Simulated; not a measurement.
`C=C[SiH](O)O[SiH2]O` + `CCOC(F)(F)F` → `C[SiH](O)O[SiH2]O` + `C=CCOC(F)(F)F`  (formal exchange of groups at the Si–C bond)

Program: an electronic-structure code. Geometries: PBE0-D4/def2-TZVP. ΔE: electronic, gas phase. CCSD(T)/CBS is the MP2 limit (def2-TZVPP, def2-QZVPP) plus CCSD(T) − MP2 in def2-TZVPP, frozen cores. DFT in def2-TZVPP. B3LYP here is the variant with VWN-RPA as its local correlation; programs differ in this. Each species was taken in one conformer, which may not be the lowest.

Q: Is it downhill or uphill in electronic energy at CCSD(T)/CBS, and by how much? (Estimate.)

A: Computed: Nearly level: ΔE = -0.3 kcal/mol.

Q: What do these levels give: PBE-D4, B3LYP-D4, ωB97M-V, B2PLYP, PBE0, B3LYP, MP2/def2-TZVPP, SCS-MP2/def2-TZVPP, CCSD/def2-TZVPP, SCS-MP2/def2-QZVPP, MP2/CBS(def2), CCSD/CBS(def2)? (An estimate is asked.)

A: Computed: PBE-D4 -1.2, B3LYP-D4 -0.3, ωB97M-V -0.8, B2PLYP -0.4, PBE0 -0.9, B3LYP -0.5, MP2/def2-TZVPP -0.5, SCS-MP2/def2-TZVPP -0.1, CCSD/def2-TZVPP -0.2, SCS-MP2/def2-QZVPP 0.0, MP2/CBS(def2) -0.5, CCSD/CBS(def2) -0.1 kcal/mol.

Largest T1 diagnostic among the species: 0.012.

In def2-TZVPP, CCSD(T) changes the Hartree–Fock value by −1.4 kcal/mol (the triples alone add −0.2 kcal/mol) and MP2 changes it by −1.6 kcal/mol.

Wall times of runs on species here (12 atoms): B97M-V/def2-TZVPP single point, 2.9 s; PBE0-D4/def2-TZVP vibrational analysis, 1.7 min. They ran on one NVIDIA H100 GPU, with 2 threads (processor not recorded). Some GPUs were shared, so the times are rough. The program was a development build.
